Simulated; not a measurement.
Basis-set extrapolation for `N[Si@H](F)C[Si@@H](N)F` (PBE0-D4/def2-TZVP geometry, frozen core). Multiplicity 1, RHF reference.

|  | def2-TZVPP | def2-QZVPP |
| --- | --- | --- |
| HF | -928.588291 | -928.624220 |
| MP2 correlation | -1.340568 | -1.451188 |
| CCSD(T) correlation | -1.432973 | not run |

Energies in hartree. Use E(X) = E(∞) + A·exp(−7.88·√X) for Hartree–Fock and E(X) = E(∞) + B·X^(−2.97) for correlation, with X = 3 and 4, and add CCSD(T) minus MP2 of the smaller set to the MP2 limit.

What is the CCSD(T) energy at the basis-set limit?

HF limit: -928.624220 + (-0.035929) × 0.13774 = -928.62917. MP2 limit: -1.451188 + (-0.110620) × 0.74074 = -1.53313. Higher-order term: -1.432973 − (-1.340568) = -0.09241. Total: -930.25471 hartree, 6.35 eV below CCSD(T)/def2-TZVPP.

Wall-clock time of a run on this molecule: PBE0-D4/def2-TZVP relaxation, 43 s. It ran on one NVIDIA H100 GPU, with 2 threads of AMD EPYC 7R13. Shared host and GPU; development build.
